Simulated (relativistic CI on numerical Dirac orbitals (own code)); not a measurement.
## Radial parameters of Fr⁶¹⁺

These numbers are calculated, not measured: Dirac-Coulomb-Breit CI, separate exchange-only KLI orbitals for each configuration, model QED (radiative potential, 1s self-energy scaled to tabulated hydrogen-like ionisation energies), unscaled Slater integrals (own radial code, finite nucleus).

Slater integrals F^k, G^k are unscaled and averaged over j, outside the closed core [Ne]; ζ comes from projecting the Hamiltonian with its Breit term on Σ l·s of the shell.

- 3s2.3p6.3d8: F^2(3d,3d) = 720680, F^4(3d,3d) = 465210, ζ(3d) = 475530 cm⁻¹; <r>(3d) = 0.1415, <r^2>(3d) = 0.02322 (bohr units).
- 3s2.3p5.3d9: ζ(3p) = 3.7893e+06, F^2(3p,3d) = 627740, G^1(3p,3d) = 671280, G^3(3p,3d) = 446370, ζ(3d) = 472560 cm⁻¹; <r>(3p) = 0.1562, <r^2>(3p) = 0.02839, <r>(3d) = 0.1416, <r^2>(3d) = 0.02327 (bohr units).
- 3s2.3p4.3d10: F^2(3p,3p) = 620050, ζ(3p) = 3.7882e+06 cm⁻¹; <r>(3p) = 0.1563, <r^2>(3p) = 0.02843 (bohr units).

**Question.** Give the Racah parameters of the d shell in 3s2.3p6.3d8.

**Answer.** B = F²/49 − 5F⁴/441 = 9433 cm⁻¹ and C = 35F⁴/441 = 36921 cm⁻¹.

Averages of the first 10 configurations, taken without configuration mixing, which lowers the lowest level and can move excited configurations by several eV; other configurations of the list can lie among them:

| Configuration | Parity | States | Average energy above the lowest level (eV) |
| --- | --- | --- | --- |
| 3s2.3p6.3d8 | even | 45 | 125.9 |
| 3s2.3p5.3d9 | odd | 60 | 912.1 |
| 3s2.3p4.3d10 | even | 15 | 1708.5 |
| 3s.3p6.3d9 | even | 20 | 1692.2 |
| 3p6.3d10 | even | 1 | 3272.0 |
| 3s.3p5.3d10 | odd | 12 | 2476.3 |
| 3s2.3p6.3d7.4s | even | 240 | 2675.6 |
| 3s2.3p6.3d7.4p | odd | 720 | 2972.0 |
| 3s2.3p4.3d9.4s | even | 300 | 4235.4 |
| 3s2.3p6.3d7.4d | even | 1200 | 3271.0 |

Timing: the calculation behind this took 1.7 s of wall time on one thread (processor not recorded).
